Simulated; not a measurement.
I II, 52 electrons, occupied as [Kr] 4d10 5s2 5p4.

All-electron calculation, Dirac Kohn-Sham, LDA (Slater exchange, Perdew-Wang correlation), spin-unpolarised, spherical densities, point nucleus; open shells fill j = l - 1/2 first. Program: a radial shooting solver on a logarithmic mesh with Libxc functionals.

Energy parts (hartree):
part                        energy
total                  -7112.84813
kinetic                 7537.72226
electron-nucleus      -17275.23880
Hartree                 2800.11232
exchange-correlation    -175.44392

Orbitals (lengths in bohr, moments of r in powers of bohr):
orbital  occ.  eigenvalue (hartree)      <r^4>  small-component weight
1s1/2       2             -1210.287  2.650e-06                3.81e-02
2s1/2       2             -187.2597  0.0004505                8.13e-03
2p1/2       2             -175.8043  0.0002873                8.17e-03
2p3/2       4             -164.8409  0.0003447                7.76e-03
3s1/2       2             -38.05405    0.01945                2.41e-03
3p1/2       2             -33.30974    0.01852                2.35e-03
3p3/2       4             -31.24741    0.02133                2.24e-03
3d3/2       4             -22.85684    0.01735                2.12e-03
3d5/2       6             -22.42268    0.01814                2.09e-03
4s1/2       2              -6.95885     0.5661                6.94e-04
4p1/2       2              -5.30162     0.7080                6.31e-04
4p3/2       4              -4.89589     0.8198                5.94e-04
4d3/2       4              -2.22897      1.653                4.51e-04
4d5/2       6              -2.16552      1.741                4.41e-04
5s1/2       2              -0.96914      26.17                1.23e-04
5p1/2       2              -0.59689      53.45                8.85e-05
5p3/2       2              -0.55385      63.31                8.14e-05

The highest occupied level is 5p3/2 at -15.071 eV. Summed over all electrons, <r^2> = 50.03 bohr^2, which gives a Langevin (diamagnetic) susceptibility term of -39.6 x 10^-6 cm^3/mol.

The calculation behind this took 0.17 s of wall time on one thread (processor not recorded).
